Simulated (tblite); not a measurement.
Level: GFN2-xTB in tblite, geometry and Hessian alike; calculated harmonic values, unscaled, isolated species. Against measured fundamentals such values can be off by several per cent, at times by over 20. Modes of hydrogen on silicon and sulfur can be 10 to 20 % off. One conformer each. Open shells enter through the occupations alone, without spin polarisation, and single modes of such species can be off by tens of per cent. Thermal functions are those of the rigid rotor and harmonic oscillator, without mixing of conformers.

**Question.** Order these by their heat capacity Cp at 298.15 K, highest first (cal/(mol K)).
A. `C[C]1C=CN([SiH3])[C@@H]1F` [radical]
B. `CC[C]1COC(=O)O1` [radical]
C. `CS[SiH]1N[SiH2]N1`
D. `C[SiH2]CCC[S]` [radical]
E. `C[SiH]CCCS` [radical]
F. `CC[C@H]1[CH]OC(=O)O1` [radical]

**Answer.** A (37.3), C (36.6), E (35.3), D (34.6), F (30.2), B (29.7).

```json
{"SMILES": "C[C]1C=CN([SiH3])[C@@H]1F", "atoms": "17", "mass (u)": "130.05", "symmetry number": "1", "modes under 300 cm⁻¹": "7", "ZPE (kcal/mol)": "77.1", "S translation (cal/(mol K))": "40.5", "S rotation": "28.7", "S vibration": "26.7", "S spin": "1.4", "S": "97.4", "Cp": "37.3"}
{"SMILES": "CS[SiH]1N[SiH2]N1", "atoms": "14", "mass (u)": "135.99", "symmetry number": "1", "modes under 300 cm⁻¹": "7", "ZPE (kcal/mol)": "59.1", "S translation (cal/(mol K))": "40.7", "S rotation": "28.5", "S vibration": "29.0", "S spin": "0.0", "S": "98.1", "Cp": "36.6"}
{"SMILES": "C[SiH]CCCS", "atoms": "17", "mass (u)": "119.04", "symmetry number": "1", "modes under 300 cm⁻¹": "8", "ZPE (kcal/mol)": "85.3", "S translation (cal/(mol K))": "40.3", "S rotation": "29.1", "S vibration": "29.4", "S spin": "1.4", "S": "100.2", "Cp": "35.3"}
{"SMILES": "C[SiH2]CCC[S]", "atoms": "17", "mass (u)": "119.04", "symmetry number": "1", "modes under 300 cm⁻¹": "7", "ZPE (kcal/mol)": "85.3", "S translation (cal/(mol K))": "40.3", "S rotation": "29.1", "S vibration": "27.6", "S spin": "1.4", "S": "98.3", "Cp": "34.6"}
{"SMILES": "CC[C@H]1[CH]OC(=O)O1", "atoms": "15", "mass (u)": "115.04", "symmetry number": "1", "modes under 300 cm⁻¹": "5", "ZPE (kcal/mol)": "71.5", "S translation (cal/(mol K))": "40.2", "S rotation": "28.1", "S vibration": "18.7", "S spin": "1.4", "S": "88.3", "Cp": "30.2"}
{"SMILES": "CC[C]1COC(=O)O1", "atoms": "15", "mass (u)": "115.04", "symmetry number": "1", "modes under 300 cm⁻¹": "6", "ZPE (kcal/mol)": "71.6", "S translation (cal/(mol K))": "40.2", "S rotation": "28.1", "S vibration": "20.6", "S spin": "1.4", "S": "90.2", "Cp": "29.7"}
```

Entropies and Cp are for 298.15 K and 1 bar.

Cost: 6 timed runs behind this (GFN2-xTB harmonic vibrations; inputs of 14 to 17 atoms) took 0.4 to 0.85 s of wall time each (median 0.53 s), on one thread of various AMD EPYC, Arm Neoverse and Intel Xeon processors. The hosts were shared with other jobs, which can slow a run.
